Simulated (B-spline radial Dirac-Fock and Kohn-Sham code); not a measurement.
## Photoemission from No at 12000 eV, detector at θ = 30°, φ = 0°

System: neutral nobelium, configuration [Rn] 5f14 7s2. The computed values come from a radial B-spline solver: Dirac-Hartree-Slater photoionisation with a Latter tail; cross sections with all multipoles, angular parameters from the dipole term and its interference with E2. Thresholds are orbital energies of the model. For linearly polarised light dσ/dΩ = σ/(4π) [1 + β P₂(cos θ) + (δ + γ cos²θ) sin θ cos φ], with θ from the polarisation vector and φ the angle between the beam and the projection of the electron momentum on the plane normal to the polarisation. The dipole factor is 1 + βP₂ and the non-dipole term is the rest of the bracket. Open shells are filled statistically over j.

Input of the calculation (task.json; shells as n, l, electrons):

```json
{"items": [{
  "Z": 102,
  "q": 0,
  "cfg": [[1, 0, 2], [2, 0, 2], [2, 1, 6], [3, 0, 2], [3, 1, 6], [3, 2, 10], [4, 0, 2], [4, 1, 6], [4, 2, 10], [4, 3, 14], [5, 0, 2], [5, 1, 6], [5, 2, 10], [5, 3, 14], [6, 0, 2], [6, 1, 6], [7, 0, 2]],
  "A": 259,
  "rrms": 5.8989,
  "do": "xps",
  "hv": [55.8, 60, 84.5, 100, 115.0, 172.0, 190.0, 200, 219.0, 242.0, 310.0, 420.0, 422.0, 448.0, 469.0, 872.0, 1486.9, 1770.0, 2984.4, 3030.0, 3600.0, 5550.0, 6560.0, 7770.0, 8010.0, 8047.8, 8700.0, 9251.7, 11400.0, 12000]
}]}
```

Run with: `python xray2_run.py task.json out`

```
subshell  threshold (eV)   σ (kb)     β      γ       δ  dipole factor  non-dipole term  dσ/dΩ (kb/sr)
      3s          7650.2     4.16  1.64   0.85  -0.010          2.024           +0.313          0.773
   3p1/2          7241.5     6.42  1.53   0.08  -0.007          1.953           +0.026           1.01
   3p3/2          5689.0     12.9  1.61  -0.05   0.035          2.007           -0.001           2.06
   3d3/2          5036.8     10.6  1.33   0.74   0.161          1.830           +0.358           1.85
   3d5/2          4742.1     13.0  1.25   0.96   0.153          1.782           +0.438           2.30
      4s          2070.2     1.38  1.69   0.11  -0.013          2.059           +0.036          0.230
   4p1/2          1875.6     1.88  1.67   0.10  -0.014          2.045           +0.031          0.311
   4p3/2          1448.2     3.46  1.75   0.19   0.036          2.092           +0.090          0.601
   4d3/2          1138.6     2.41  1.43   1.12   0.130          1.895           +0.484          0.457
   4d5/2          1063.1     2.97  1.25   1.24   0.139          1.784           +0.534          0.548
   4f5/2           653.8    0.505  0.87   1.74   0.389          1.545           +0.846         0.0961
   4f7/2           632.4    0.594  0.82   1.74   0.406          1.512           +0.857          0.112
      5s           482.1    0.408  1.71   0.01  -0.014          2.067           -0.002         0.0670
   5p1/2           399.7    0.516  1.69   0.15  -0.015          2.057           +0.050         0.0865
   5p3/2           286.4    0.903  1.77   0.26   0.035          2.107           +0.116          0.160
   5d3/2           164.8    0.530  1.45   1.19   0.123          1.904           +0.508          0.102
   5d5/2           148.1    0.643  1.25   1.29   0.136          1.780           +0.552          0.119
   5f5/2           12.96   0.0695  0.86   1.74   0.382          1.538           +0.843         0.0132
   5f7/2           10.40   0.0789  0.81   1.74   0.399          1.504           +0.854         0.0148
      6s           68.39   0.0828  1.71  -0.01  -0.014          2.069           -0.010         0.0136
   6p1/2           43.26   0.0873  1.70   0.17  -0.015          2.060           +0.056         0.0147
   6p3/2           25.73    0.126  1.78   0.28   0.035          2.110           +0.122         0.0224
      7s            5.77  0.00594  1.71  -0.01  -0.014          2.069           -0.011       0.000972
```
